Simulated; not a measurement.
CH7OSbSi can be A, `C[SiH](O)[SbH2]`, or B, `OC[SiH2][SbH2]`.

Program: an electronic-structure code. Geometries: PBE0-D4/def2-TZVP. ΔE: electronic, gas phase. CBS: MP2 limit from def2 TZ/QZ plus the TZ coupled-cluster correction, frozen cores. DFT in def2-TZVPP. B3LYP here is the variant with VWN-RPA as its local correlation; programs differ in this. def2 core potentials past Kr. For Sb outer-core shells are correlated without core-valence functions, which leaves a few kJ/mol of doubt a bond. One conformer a species, not always the lowest.

**Question.** Which isomer does CCSD(T)/CBS put lower? Give the gap. (Best estimate.)

**Answer.** The calculation gave: A, by 47.8 kcal/mol.

**Question.** Give E(B) − E(A) in kcal/mol with B3LYP, HF/def2-TZVPP, r2SCAN-D4, MP2/def2-TZVPP, B3LYP-D4, PBE-D4, ωB97M-V. (Estimate.)

**Answer.** The calculation gave: B3LYP 46.3, HF/def2-TZVPP 49.1, r2SCAN-D4 47.1, MP2/def2-TZVPP 49.5, B3LYP-D4 46.3, PBE-D4 43.4, ωB97M-V 47.2. None reverses the order clearly.

Largest T1 diagnostic: 0.013.

From PBE to PBE0 (25 % exact exchange), in def2-TZVPP and without D4, E(B) − E(A) moves by +1.8 kcal/mol.

Wall times of runs on species here (11 atoms): PBE-D4/def2-TZVPP single point (2 runs), 2.5 to 2.9 s each; CCSD(T)/def2-TZVPP single point (2 runs), 3.3 to 4.1 min each. They ran on 4 threads of Arm Neoverse V1 or Arm Neoverse V2. The hosts were shared, so the times are rough. The program was a development build.
